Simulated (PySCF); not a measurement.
Species: (EtZn-mu-NMe2)2, C8H22N2Zn2 (singlet state).
Bonds: Zn1–C2, Zn1–N4, Zn1–N10, C2–C3, N4–C5, N4–C6, N4–Zn7, Zn7–C8, Zn7–N10, C8–C9, N10–C11, N10–C12. Hydrogens: H13, H14 on C2; H15, H16, H17 on C3; H18, H19, H20 on C5; H21, H22, H23 on C6; H24, H25 on C8; H26, H27, H28 on C9; H29, H30, H31 on C11; H32, H33, H34 on C12.

Method used: PBE0-D3(BJ)/def2-SVP geometry optimisation, gas phase (PySCF 2.14.0).

How far are the bound atoms from Zn1?

3 atoms: C2 1.978 Å, N10 2.040 Å, N4 2.048 Å. The nearest atom not counted as bound is H13, at 2.55 Å (others tie with it).

List the angles at Zn1.

| angle | degrees | distance of the outer atoms (Å) |
| --- | --- | --- |
| C2–Zn1–N10 | 136.3 | 3.73 |
| C2–Zn1–N4 | 134.1 | 3.71 |
| N4–Zn1–N10 | 89.6 | 2.88 |

What is the shape at Zn1?

Planar: angles 136.3°, 134.1° and 89.6°, sum 360.0°, 0.02 Å off the plane of its three neighbours.

What are the other bond lengths?

C2–C3, C8–C9 1.528 Å; N4–C5 and 3 like bonds 1.451 Å. (A selection.)

Give some angles away from the centre.

Zn1–C2–C3 114.2°, Zn1–N4–C5 113.7°, Zn1–N4–Zn7 90.3°, C5–N4–C6 110.3°, C5–N4–Zn7 114.6°, N4–Zn7–C8 138.5°, C8–Zn7–N10 131.7°.

What are the rotational constants (commonest isotopes, rigid rotor)?

A = 915.6, B = 405.2, C = 332.3 MHz: an asymmetric top.

Point group: C1 (no symmetry element, even within 0.4 Å). Charge 0, singlet. No PBE0-D3(BJ)/def2-SVP frequencies stand behind this structure, so it isn't proved a minimum.

The run took 11 min wall, 24 min CPU on 2 threads, Intel Xeon 6975P-C (x86_64), shared host with 192 logical CPUs at a one-minute load of 80, and the process peaked at 3.1 GiB of memory. That covers the optimisation of the geometry.
